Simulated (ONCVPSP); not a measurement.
**LDA (Perdew-Zunger) ONCV dataset for Th, scalar-relativistic all-electron reference.**

The input file (ONCVPSP 4.0.1):

```
# ATOM AND REFERENCE CONFIGURATION
# atsym  z   nc   nv     iexc    psfile
  Th 90.00   13    5        3      upf
#
#   n    l    f
    1    0    2.00
    2    0    2.00
    2    1    6.00
    3    0    2.00
    3    1    6.00
    3    2   10.00
    4    0    2.00
    4    1    6.00
    4    2   10.00
    4    3   14.00
    5    0    2.00
    5    1    6.00
    5    2   10.00
    6    0    2.00
    6    1    6.00
    6    2    2.00
    7    0    1.50
    7    1    0.50
#
# PSEUDOPOTENTIAL AND OPTIMIZATION
# lmax
    3
#
#   l,   rc,      ep,       ncon, nbas, qcut
    0    2.10    0.00    4    8    5.10
    1    3.25    0.00    3    6    4.20
    2    4.00    0.00    3    8    4.80
    3    3.60    0.30    5    8    2.70
#
# LOCAL POTENTIAL
# lloc, lpopt,  rc(5),   dvloc0
    4    3    2.00    3.00
#
# VANDERBILT-KLEINMAN-BYLANDER PROJECTORs
# l, nproj, debl
    0    2    1.50
    1    2    1.00
    2    2    0.80
    3    2    2.00
#
# MODEL CORE CHARGE
# icmod, fcfact, rcfact
    3    4.75    1.30
#
# LOG DERIVATIVE ANALYSIS
# epsh1, epsh2, depsh
   -3.00    5.00    0.02
#
# OUTPUT GRID
# rlmax, drl
    6.00    0.01
#
# TEST CONFIGURATIONS
# ncnf
    4
# nvcnf
#   n    l    f
    5
    6    0    2.00
    6    1    6.00
    6    2    2.00
    7    0    2.00
    7    1    0.00
#
    5
    6    0    2.00
    6    1    6.00
    6    2    2.00
    7    0    1.00
    7    1    0.00
#
    5
    6    0    2.00
    6    1    6.00
    6    2    2.00
    7    0    0.00
    7    1    0.00
#
    5
    6    0    2.00
    6    1    6.00
    6    2    0.00
    7    0    0.00
    7    1    0.00
#
```

Command:

```bash
oncvpsp.x < Th.dat > Th.out
```

Resulting log (shortened: citation, most of the input echo, consistency checks and plot data are left out):

```
ONCVPSP  (Optimized Norm-Conservinng Vanderbilt PSeudopotential)
scalar-relativistic version 4.0.1

#   n    l    f        energy (Ha)
    1    0    2.00    -4.0417686E+03
    2    0    2.00    -7.4954565E+02
    2    1    6.00    -6.2719384E+02
    3    0    2.00    -1.8786706E+02
    3    1    6.00    -1.5372811E+02
    3    2   10.00    -1.2314434E+02
    4    0    2.00    -4.7222072E+01
    4    1    6.00    -3.6063719E+01
    4    2   10.00    -2.4515446E+01
    4    3   14.00    -1.2142428E+01
    5    0    2.00    -1.0438349E+01
    5    1    6.00    -7.0274335E+00
    5    2   10.00    -3.3679565E+00
    6    0    2.00    -1.7212759E+00
    6    1    6.00    -8.8704504E-01
    6    2    2.00    -1.3766355E-01
    7    0    1.50    -1.8376966E-01
    7    1    0.50    -6.1555467E-02

Reference configufation results
  iterations    24
  all-electron total energy (Ha)   -2.64342084D+04

Begin loop to  construct optimized pseudo wave functions
and semi-local pseudopoentials for all angular momenta

Calculating optimized projector #   1

 for l=   0

    Fraction of norm inside rc  0.878626
    Optimizing pswf for qcut=   5.10 a_B^-1,  ecut=  13.01 Ha
    Residual kinetic energy error=  6.89D-05 Ha

    Energy error per electron        Cutoff
         Ha          eV             Ha
         0.01000     0.27211        8.45
         0.00100     0.02721       10.70
         0.00010     0.00272       12.81
         0.00001     0.00027       36.59

Calculating optimized projector #   2

 for l=   0

    Fraction of norm inside rc  0.057687
    Optimizing pswf for qcut=   5.10 a_B^-1,  ecut=  13.01 Ha
    Residual kinetic energy error=  3.94D-05 Ha

    Energy error per electron        Cutoff
         Ha          eV             Ha
         0.01000     0.27211        7.14
         0.00100     0.02721       10.09
         0.00010     0.00272       12.15
         0.00001     0.00027       19.21

Calculating optimized projector #   1

 for l=   1

    Fraction of norm inside rc  0.970596
    Optimizing pswf for qcut=   4.20 a_B^-1,  ecut=   8.81 Ha
    Residual kinetic energy error=  7.48D-08 Ha

    Energy error per electron        Cutoff
         Ha          eV             Ha
         0.01000     0.27211        3.48
         0.00100     0.02721        4.68
         0.00010     0.00272        5.65
         0.00001     0.00027        6.53

Calculating optimized projector #   2

 for l=   1

    Fraction of norm inside rc  0.073074
    Optimizing pswf for qcut=   4.20 a_B^-1,  ecut=   8.81 Ha
    Residual kinetic energy error=  1.28D-07 Ha

    Energy error per electron        Cutoff
         Ha          eV             Ha
         0.01000     0.27211        2.41
         0.00100     0.02721        3.61
         0.00010     0.00272        4.64
         0.00001     0.00027        5.37

   Wellstate for l =  2  n =  8
     eigenvalue =   0.6623
     asymptotic potential =   1.1623
     half-point radius =  7.6384

Calculating optimized projector #   1

 for l=   2

    Fraction of norm inside rc  0.799063
    Optimizing pswf for qcut=   4.80 a_B^-1,  ecut=  11.54 Ha
    Residual kinetic energy error=  1.28D-10 Ha

    Energy error per electron        Cutoff
         Ha          eV             Ha
         0.01000     0.27211        3.23
         0.00100     0.02721        4.55
         0.00010     0.00272        5.65
         0.00001     0.00027        6.60

Calculating optimized projector #   2

 for l=   2

    Fraction of norm inside rc  0.263002
    Optimizing pswf for qcut=   4.80 a_B^-1,  ecut=  11.54 Ha
    Residual kinetic energy error=  5.90D-11 Ha

    Energy error per electron        Cutoff
         Ha          eV             Ha
         0.01000     0.27211        3.56
         0.00100     0.02721        4.85
         0.00010     0.00272        6.02
         0.00001     0.00027        6.98

WARNING wellstate: localized bound state found for n= 5 l= 3
WARNING this state with energy -0.17084480
WARNING will be used for the first projector

   Wellstate for l =  3  n =  8
     eigenvalue =   1.8292
     asymptotic potential =   2.3292
     half-point radius =  5.7793

Calculating optimized projector #   1

 for l=   3

    Fraction of norm inside rc  0.975308
    Optimizing pswf for qcut=   2.70 a_B^-1,  ecut=   3.64 Ha
    Residual kinetic energy error=  5.82D-01 Ha

    Energy error per electron        Cutoff
         Ha          eV             Ha
         0.01000     0.27211       18.23
         0.00100     0.02721       20.70
         0.00010     0.00272       23.79
         0.00001     0.00027       28.81

Calculating optimized projector #   2

 for l=   3

    Fraction of norm inside rc  0.269273
    Optimizing pswf for qcut=   2.70 a_B^-1,  ecut=   3.64 Ha
    Residual kinetic energy error=  1.41D+00 Ha

    Energy error per electron        Cutoff
         Ha          eV             Ha
         0.01000     0.27211       21.42
         0.00100     0.02721       25.36
         0.00010     0.00272       27.83
         0.00001     0.00027       33.13

Construct Vanderbilt / Kleinmman-Bylander projectors

B matrix Hermiticity error, ll=   0
   1   2    1.5370E-04

  Orthonormal projector coefficients  6.3996E+00 -7.3990E-01

B matrix Hermiticity error, ll=   1
   1   2    4.2775E-05

  Orthonormal projector coefficients -8.0217E-01  3.7558E-01

B matrix Hermiticity error, ll=   2
   1   2   -3.7929E-05

  Orthonormal projector coefficients  5.2198E-01  2.5907E-01

B matrix Hermiticity error, ll=   3
   1   2    2.0011E-04

  Orthonormal projector coefficients -3.1451E+00 -2.6838E+00

Model core correction analysis
  based on d2Exc/dn_idn_j

d2excae - all-electron derivatives

   -2.132359D-02   -1.767583D-02   -6.202121D-03   -2.047717D-03
   -9.480008D-04
   -1.767598D-02   -1.878740D-02   -1.038336D-02   -3.924458D-03
   -1.284830D-03
   -6.201652D-03   -1.038280D-02   -1.501319D-02   -1.351799D-02
   -7.581402D-03
   -2.047658D-03   -3.924137D-03   -1.351600D-02   -1.868177D-02
   -1.438029D-02
   -9.479334D-04   -1.284703D-03   -7.575578D-03   -1.436917D-02
   -2.284716D-02

d2excps - pseudofunction derivatives with no core correction

   -3.444203D-02   -2.650917D-02   -8.536023D-03   -3.365798D-03
   -1.542397D-03
   -2.650935D-02   -2.337935D-02   -1.145395D-02   -4.873900D-03
   -1.647413D-03
   -8.536287D-03   -1.145398D-02   -1.547719D-02   -1.369999D-02
   -7.646465D-03
   -3.366089D-03   -4.873794D-03   -1.369802D-02   -1.884517D-02
   -1.445367D-02
   -1.542310D-03   -1.647293D-03   -7.640605D-03   -1.444254D-02
   -2.287629D-02

rms 2nd derivative error    3.841895E-03

rmatch, rhocmatch    1.3420    3.0361

Teter function model core charge with specified parameters

d2excps - pseudofunction derivatives with core correction

   -2.440115D-02   -1.970368D-02   -7.324979D-03   -2.411564D-03
   -1.058926D-03
   -1.970402D-02   -1.862847D-02   -1.052826D-02   -4.245243D-03
   -1.321198D-03
   -7.325767D-03   -1.052866D-02   -1.519963D-02   -1.361347D-02
   -7.596475D-03
   -2.411543D-03   -4.244945D-03   -1.361146D-02   -1.873407D-02
   -1.440339D-02
   -1.058934D-03   -1.321135D-03   -7.590618D-03   -1.439226D-02
   -2.285141D-02

rms 2nd derivative error    9.130969E-04

Pseudoatom total energy  -36.526917

Diagnostic tests using Vanderbilt-Kleinman-Bylander pseudopotentials
  1 or more projectors used as specified by nproj input data

   l    rcore       rmatch      e in        delta e   norm test  slope test

   0   2.1018034   2.1656188  -1.7212759  -0.0000014   1.0001410   1.0001436
   0   2.1018034   2.1656188  -0.1837697   0.0000028   1.0000404   1.0000370

   1   3.2527051   3.3514643  -0.8870450  -0.0000001   1.0001039   1.0001009
   1   3.2527051   3.3514643  -0.0615555   0.0000011   1.0000223   1.0000022

   2   4.0102737   4.1320343  -0.1376635  -0.0000004   1.0000280   1.0000290
   2   4.0102737   4.1320343   0.6623365   0.0000047   1.0000692   1.0000692

   3   3.6008942   3.7102252  -0.1708448  -0.0000002   1.0002269   1.0002293
   3   3.6008942   3.7102252   1.8291552   0.0000123   1.0001072   1.0001072

 Testing for bound ghosts
   n   l    E NL Schr. Eq   E Basis Diag.   E Cutoff

   1   0       -1.721277       -1.721277     59.71
   2   0       -0.183767       -0.147678     59.71

   2   1       -0.887045       -0.886911     14.87
   3   1       -0.061554       -0.050387     14.87

   3   2       -0.137664       -0.137621     21.46

       3                       -0.170762     30.11  WARNING - GHOST(-)

 Testing for highly-localized positive-energy ghosts
       l    <radius>/rc     E Basis Diag.   E Cutoff

Test configuration 0

   n   l     f        eae           eps        diff
   1   0  2.0000-4041.76860969
   2   0  2.0000 -749.54564944
   2   1  6.0000 -627.19383675
   3   0  2.0000 -187.86706336
   3   1  6.0000 -153.72810723
   3   2 10.0000 -123.14433685
   4   0  2.0000  -47.22207156
   4   1  6.0000  -36.06371855
   4   2 10.0000  -24.51544550
   4   3 14.0000  -12.14242844
   5   0  2.0000  -10.43834874
   5   1  6.0000   -7.02743347
   5   2 10.0000   -3.36795654
   6   0  2.0000   -1.72127591   -1.72127727   -1.36D-06
   6   1  6.0000   -0.88704504   -0.88704511   -6.84D-08
   6   2  2.0000   -0.13766355   -0.13766394   -3.92D-07
   7   0  1.5000   -0.18376966   -0.18376682    2.84D-06
   7   1  0.5000   -0.06155547   -0.06155432    1.15D-06

    Total energies and differences
      AE_ref= -2.64342084D+04  AE_tst= -2.64342084D+04  dif=  0.00D+00
      PS_ref= -3.65269166D+01  PS_tst= -3.65269166D+01  dif=  1.63D-13
      PSP excitation error= -1.63D-13

Test configuration 1

   n   l     f        eae           eps        diff
   1   0  2.0000-4041.74326541
   2   0  2.0000 -749.52045909
   2   1  6.0000 -627.16866139
   3   0  2.0000 -187.84180133
   3   1  6.0000 -153.70284732
   3   2 10.0000 -123.11909122
   4   0  2.0000  -47.19678589
   4   1  6.0000  -36.03843624
   4   2 10.0000  -24.49016895
   4   3 14.0000  -12.11714959
   5   0  2.0000  -10.41314121
   5   1  6.0000   -7.00226181
   5   2 10.0000   -3.34286315
   6   0  2.0000   -1.69645960   -1.69653860   -7.90D-05
   6   1  6.0000   -0.86272312   -0.86278981   -6.67D-05
   6   2  2.0000   -0.11801677   -0.11803527   -1.85D-05
   7   0  2.0000   -0.16806063   -0.16804962    1.10D-05

    Total energies and differences
      AE_ref= -2.64342084D+04  AE_tst= -2.64342687D+04  dif= -6.02D-02
      PS_ref= -3.65269166D+01  PS_tst= -3.65871354D+01  dif= -6.02D-02
      PSP excitation error=  6.05D-06

Test configuration 2

   n   l     f        eae           eps        diff
   1   0  2.0000-4041.96882956
   2   0  2.0000 -749.74523183
   2   1  6.0000 -627.39343526
   3   0  2.0000 -188.06665430
   3   1  6.0000 -153.92769957
   3   2 10.0000 -123.34388647
   4   0  2.0000  -47.42165256
   4   1  6.0000  -36.26329098
   4   2 10.0000  -24.71499954
   4   3 14.0000  -12.34198236
   5   0  2.0000  -10.63771004
   5   1  6.0000   -7.22672069
   5   2 10.0000   -3.56706163
   6   0  2.0000   -1.91963661   -1.91992609   -2.89D-04
   6   1  6.0000   -1.08479465   -1.08498338   -1.89D-04
   6   2  2.0000   -0.32466498   -0.32460103    6.39D-05
   7   0  1.0000   -0.35709395   -0.35712890   -3.50D-05

    Total energies and differences
      AE_ref= -2.64342084D+04  AE_tst= -2.64340079D+04  dif=  2.01D-01
      PS_ref= -3.65269166D+01  PS_tst= -3.63263250D+01  dif=  2.01D-01
      PSP excitation error= -8.87D-05

Test configuration 3

   n   l     f        eae           eps        diff
   1   0  2.0000-4042.22837874
   2   0  2.0000 -750.00374065
   2   1  6.0000 -627.65194088
   3   0  2.0000 -188.32518829
   3   1  6.0000 -154.18622889
   3   2 10.0000 -123.60235583
   4   0  2.0000  -47.68010040
   4   1  6.0000  -36.52170716
   4   2 10.0000  -24.97337468
   4   3 14.0000  -12.60035511
   5   0  2.0000  -10.89546724
   5   1  6.0000   -7.48423651
   5   2 10.0000   -3.82406166
   6   0  2.0000   -2.17420509   -2.17466404   -4.59D-04
   6   1  6.0000   -1.33657069   -1.33692621   -3.56D-04
   6   2  2.0000   -0.55523651   -0.55502359    2.13D-04

    Total energies and differences
      AE_ref= -2.64342084D+04  AE_tst= -2.64335493D+04  dif=  6.59D-01
      PS_ref= -3.65269166D+01  PS_tst= -3.58674776D+01  dif=  6.59D-01
      PSP excitation error= -2.87D-04

Test configuration 4

psatom: WARNING lschvkbb convergence error n,l,iter=   3   1   3
ea(ii),et,emin,emax -6.155432E-02 -6.770975E-02 -6.770975E-02 -6.770975E-02
run_config: WARNING for fully non-local PS atom, stg. 1
 WARNING no output for configuration 5
```

The run took about 5.1 s on one core of a shared server CPU.
